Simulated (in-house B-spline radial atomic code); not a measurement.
Ionisation energies with and without relativity, with size and susceptibility from the Dirac run. Dirac energy differences include first-order Breit, QED and recoil terms. NIST's values go from ground level to ground level; the uncertainty of those that are theory runs from under 0.1 % in few-electron ions to several per cent in heavy many-electron ones. Computed with a B-spline radial code for spherical atoms: non-relativistic Hartree-Fock and Dirac-Hartree-Fock, averages of the configuration (point nuclei without relativity, finite nuclei with it).

For ions that NIST doesn't list, the configuration is carried over from the isoelectronic series.

Some pairs differ by more than the removed electron.

```json
{"ion": "C+", "configuration": "[He] 2s2 2p1", "configuration after": "[He] 2s2", "ionisation non-relativistic (eV)": "24.047", "ionisation Dirac Breit and QED (eV)": "24.042", "tabulated value (eV)": "24.38314", "tabulated kind": "measured", "radius at density 0.001 (bohr)": "3.163", "diamagnetic susceptibility (10⁻⁶ cm³/mol)": "-6.3784"}
{"ion": "Al+", "configuration": "[Ne] 3s2", "configuration after": "[Ne] 3s1", "ionisation non-relativistic (eV)": "17.523", "ionisation Dirac Breit and QED (eV)": "17.551", "tabulated value (eV)": "18.82855", "tabulated kind": "measured", "radius at density 0.001 (bohr)": "3.938", "diamagnetic susceptibility (10⁻⁶ cm³/mol)": "-13.641"}
{"ion": "Sc+", "configuration": "[Ar] 3d1 4s1", "configuration after": "[Ar] 3d1", "ionisation non-relativistic (eV)": "12.017", "ionisation Dirac Breit and QED (eV)": "12.076", "tabulated value (eV)": "12.79977", "tabulated kind": "measured", "radius at density 0.001 (bohr)": "4.299", "diamagnetic susceptibility (10⁻⁶ cm³/mol)": "-24.122"}
{"ion": "Zn+", "configuration": "[Ar] 3d10 4s1", "configuration after": "[Ar] 3d10", "ionisation non-relativistic (eV)": "?", "ionisation Dirac Breit and QED (eV)": "?", "tabulated value (eV)": "?", "tabulated kind": "measured", "radius at density 0.001 (bohr)": "?", "diamagnetic susceptibility (10⁻⁶ cm³/mol)": "?"}
{"ion": "Ge+", "configuration": "[Ar] 3d10 4s2 4p1", "configuration after": "[Ar] 3d10 4s2", "ionisation non-relativistic (eV)": "?", "ionisation Dirac Breit and QED (eV)": "?", "tabulated value (eV)": "?", "tabulated kind": "measured", "radius at density 0.001 (bohr)": "?", "diamagnetic susceptibility (10⁻⁶ cm³/mol)": "?"}
{"ion": "Rh+", "configuration": "[Kr] 4d8", "configuration after": "[Kr] 4d7", "ionisation non-relativistic (eV)": "17.752", "ionisation Dirac Breit and QED (eV)": "17.407", "tabulated value (eV)": "18.08", "tabulated kind": "semi-empirical", "radius at density 0.001 (bohr)": "3.673", "diamagnetic susceptibility (10⁻⁶ cm³/mol)": "-28.589"}
{"ion": "Ag+", "configuration": "[Kr] 4d10", "configuration after": "[Kr] 4d9", "ionisation non-relativistic (eV)": "20.307", "ionisation Dirac Breit and QED (eV)": "19.895", "tabulated value (eV)": "21.4844", "tabulated kind": "measured", "radius at density 0.001 (bohr)": "3.509", "diamagnetic susceptibility (10⁻⁶ cm³/mol)": "-27.24"}
{"ion": "Sn+", "configuration": "[Kr] 4d10 5s2 5p1", "configuration after": "[Kr] 4d10 5s2", "ionisation non-relativistic (eV)": "13.627", "ionisation Dirac Breit and QED (eV)": "13.645", "tabulated value (eV)": "14.63307", "tabulated kind": "measured", "radius at density 0.001 (bohr)": "4.279", "diamagnetic susceptibility (10⁻⁶ cm³/mol)": "-36.374"}
{"ion": "Ce+", "configuration": "[Xe] 4f1 5d2", "configuration after": "[Xe] 4f2", "ionisation non-relativistic (eV)": "8.793", "ionisation Dirac Breit and QED (eV)": "10.956", "tabulated value (eV)": "10.956", "tabulated kind": "semi-empirical", "radius at density 0.001 (bohr)": "4.399", "diamagnetic susceptibility (10⁻⁶ cm³/mol)": "-47.289"}
{"ion": "Er+", "configuration": "[Xe] 4f12 6s1", "configuration after": "[Xe] 4f12", "ionisation non-relativistic (eV)": "?", "ionisation Dirac Breit and QED (eV)": "?", "tabulated value (eV)": "?", "tabulated kind": "semi-empirical", "radius at density 0.001 (bohr)": "?", "diamagnetic susceptibility (10⁻⁶ cm³/mol)": "?"}
{"ion": "Pb+", "configuration": "[Xe] 4f14 5d10 6s2 6p1", "configuration after": "[Xe] 4f14 5d10 6s2", "ionisation non-relativistic (eV)": "13.036", "ionisation Dirac Breit and QED (eV)": "13.217", "tabulated value (eV)": "15.0325", "tabulated kind": "measured", "radius at density 0.001 (bohr)": "4.278", "diamagnetic susceptibility (10⁻⁶ cm³/mol)": "-45.686"}
{"ion": "Es+", "configuration": "[Rn] 5f11 7s1", "configuration after": "[Rn] 5f11", "ionisation non-relativistic (eV)": "9.609", "ionisation Dirac Breit and QED (eV)": "11.383", "tabulated value (eV)": "12.2", "tabulated kind": "semi-empirical", "radius at density 0.001 (bohr)": "4.45", "diamagnetic susceptibility (10⁻⁶ cm³/mol)": "-54.707"}
{"ion": "Fl+", "configuration": "[Rn] 5f14 6d10 7s2 7p1", "configuration after": "[Rn] 5f14 6d10 7s2", "ionisation non-relativistic (eV)": "12.159", "ionisation Dirac Breit and QED (eV)": "12.978", "tabulated value (eV)": "-", "tabulated kind": "-", "radius at density 0.001 (bohr)": "4.28", "diamagnetic susceptibility (10⁻⁶ cm³/mol)": "-59.21"}
```

(1) Fill in the row of Zn+.

(2) Fill in the row of Ge+.

(3) Fill in the row of Er+.

## Answers

(1) ionisation non-relativistic (eV): 16.556; ionisation Dirac Breit and QED (eV): 16.835; tabulated value (eV): 17.96439; radius at density 0.001 (bohr): 3.671; diamagnetic susceptibility (10⁻⁶ cm³/mol): -17.718.

(2) ionisation non-relativistic (eV): 15.151; ionisation Dirac Breit and QED (eV): 15.142; tabulated value (eV): 15.93461; radius at density 0.001 (bohr): 3.987; diamagnetic susceptibility (10⁻⁶ cm³/mol): -22.57.

(3) ionisation non-relativistic (eV): 10.341; ionisation Dirac Breit and QED (eV): 11.017; tabulated value (eV): 11.916; radius at density 0.001 (bohr): 4.44; diamagnetic susceptibility (10⁻⁶ cm³/mol): -42.318.

Run times: 52 timed runs behind this took 0.02 to 3.4 s of wall time each (median 0.3 s), on one thread (processor not recorded).
